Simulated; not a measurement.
Cost and result for the atomization energy of CH8O2Si2 (`C[SiH](O)O[SiH3]`) (13 atoms, 12 bonds).

```csv
atom,x (Å),y (Å),z (Å)
C1,-1.5514,0.6137,0.9580
Si2,-0.8302,-0.6040,-0.2312
O3,-1.1541,-0.0274,-1.7360
O4,0.7818,-0.7681,0.0021
Si5,2.2181,0.0105,-0.0117
H6,-2.6331,0.6874,0.8251
H7,-1.3515,0.3146,1.9896
H8,-1.1227,1.6067,0.8000
H9,-1.3898,-1.9704,-0.0736
H10,-0.9603,-0.5925,-2.4847
H11,3.1771,-0.7593,0.8183
H12,2.0779,1.3831,0.5451
H13,2.7381,0.1056,-1.4010
```

The species carries charge 0 and has multiplicity 1. All single points use the PBE0-D4/def2-TZVP geometry. It is one conformer, not always the lowest. Program: an electronic-structure code. All runs use 2 threads of an AMD EPYC 7R13 on a shared host and a share of an NVIDIA H100 80 GB. Times are those of one run each, without the atoms' runs, and a repeat can differ threefold. Electronic energies, without spin–orbit coupling; frozen cores. CCSD(T)/CBS adds CCSD(T) − MP2 in def2-TZVPP to the MP2 limit, and its time is that of the two runs behind it. T1 = 0.011. B3LYP takes the VWN-RPA correlation (the form of Gaussian; ORCA's B3LYP/G).

CCSD(T)/CBS is a level of theory with its own doubt, some kJ/mol a heavy atom from the limit and from the frozen cores, so smaller differences don't rank the functionals.

```json
{"level": "PBE0-D4/def2-TZVPP", "functions": "289", "wall time": "2.2 s"}
{"level": "B3LYP-D4/def2-TZVPP (with forces)", "functions": "289", "wall time": "2.3 s"}
{"level": "PBE-D4/def2-TZVPP (with forces)", "functions": "289", "wall time": "2.3 s"}
{"level": "r2SCAN-D4/def2-TZVPP (with forces)", "functions": "289", "wall time": "2.4 s"}
{"level": "B2PLYP/def2-TZVPP", "functions": "289", "wall time": "2.6 s"}
{"level": "ωB97X-V/def2-TZVPP", "functions": "289", "wall time": "2.8 s"}
{"level": "ωB97M-V/def2-TZVPP (with forces)", "functions": "289", "wall time": "2.9 s"}
{"level": "MP2/def2-QZVPP", "functions": "551", "wall time": "4 s"}
{"level": "CCSD(T)/def2-TZVPP", "functions": "289", "wall time": "4.7 s"}
{"level": "CCSD(T)/CBS(def2)", "functions": "–", "wall time": "8.8 s"}
```

What atomization energy does each give, and how far from CCSD(T)/CBS? (Best estimate.)

The program gave:
```json
{"level": "PBE0-D4/def2-TZVPP", "atomization (kJ/mol)": "4743.7", "difference from CCSD(T)/CBS": "-80.2", "per bond": "-6.7"}
{"level": "B3LYP-D4/def2-TZVPP (with forces)", "atomization (kJ/mol)": "4790.8", "difference from CCSD(T)/CBS": "-33.1", "per bond": "-2.8"}
{"level": "PBE-D4/def2-TZVPP (with forces)", "atomization (kJ/mol)": "4796.1", "difference from CCSD(T)/CBS": "-27.8", "per bond": "-2.3"}
{"level": "r2SCAN-D4/def2-TZVPP (with forces)", "atomization (kJ/mol)": "4801.4", "difference from CCSD(T)/CBS": "-22.5", "per bond": "-1.9"}
{"level": "B2PLYP/def2-TZVPP", "atomization (kJ/mol)": "4749.9", "difference from CCSD(T)/CBS": "-74.0", "per bond": "-6.2"}
{"level": "ωB97X-V/def2-TZVPP", "atomization (kJ/mol)": "4819.9", "difference from CCSD(T)/CBS": "-4.0", "per bond": "-0.3"}
{"level": "ωB97M-V/def2-TZVPP (with forces)", "atomization (kJ/mol)": "4815.0", "difference from CCSD(T)/CBS": "-8.9", "per bond": "-0.7"}
{"level": "MP2/def2-QZVPP", "atomization (kJ/mol)": "4831.2", "difference from CCSD(T)/CBS": "7.3", "per bond": "0.6"}
{"level": "CCSD(T)/def2-TZVPP", "atomization (kJ/mol)": "4694.5", "difference from CCSD(T)/CBS": "-129.4", "per bond": "-10.8"}
{"level": "CCSD(T)/CBS(def2)", "atomization (kJ/mol)": "4823.9", "difference from CCSD(T)/CBS": "0.0", "per bond": "0.0"}
```

From PBE to PBE0 (25 % exact exchange), in def2-TZVPP and without D4, the atomization energy moves by −48.4 kJ/mol: exact exchange takes away binding that semilocal exchange gives to molecules. The D4 term adds +43.8 kJ/mol with B3LYP and +23.3 kJ/mol with PBE0; it sums over pairs of atoms, weighted by their polarisabilities, and B3LYP, whose exchange is more repulsive, gets the larger term. In def2-TZVPP, CCSD(T) changes the Hartree–Fock value by +1093.0 kJ/mol (the triples alone add +52.1 kJ/mol) and MP2 changes it by +1151.4 kJ/mol; breaking electron pairs costs correlation energy, which Hartree–Fock lacks.
